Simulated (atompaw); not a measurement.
## Building the PAW (atompaw) potential for Ta (PBEsol, scalar-relativistic).

- Element: Ta
- Generator: atompaw 4.2.0.5
- Type: PAW
- Functional: PBEsol
- Relativity: scalar-relativistic
- Frozen core: [Xe] 4f14
- Valence charge: 5
- Reference configuration: 5d3 6s2 6p0
- Partial waves: 6s (bound): rc 3.00 bohr; 6s channel at 0.4 Ry: rc 3.00 bohr; 6p (bound, empty): rc 3.00 bohr; 6p channel at 0.35 Ry: rc 3.00 bohr; 5d (bound): rc 3.00 bohr; 5d channel at 1 Ry: rc 1.75 bohr
- Local potential: vpsmatchnc scheme with l = 3 at -0.5 Ry, radius 2.25 bohr
- Core correction: smooth core density matched at 2.00 bohr
- Augmentation charge: sinc compensation charge, radius 2.35 bohr; PAW radius 3.00 bohr; waves and projectors: custom polynom vanderbiltortho

All-electron outer shells of the reference configuration (PBEsol, scalar-relativistic, ld1.x):

```
shell  level (eV)  outermost node (bohr)  outermost maximum (bohr)
   5p      -39.42                   0.58                      1.13
   4f      -24.73                      –                      0.44
   6s       -5.47                   1.32                      2.78
   5d       -3.62                   0.65                      1.58
   6p       -1.36                   1.59                      3.85
```

**Question.** Is a potential produced?

**Answer.** No. atompaw 4.2.0.5 stopped with "atompaw: The overlap operator has at least one negative eigenvalue!": the overlap operator built from these waves and projectors is not positive definite.

The atompaw run behind this lasted 36 s of wall time on one thread (processor not recorded).
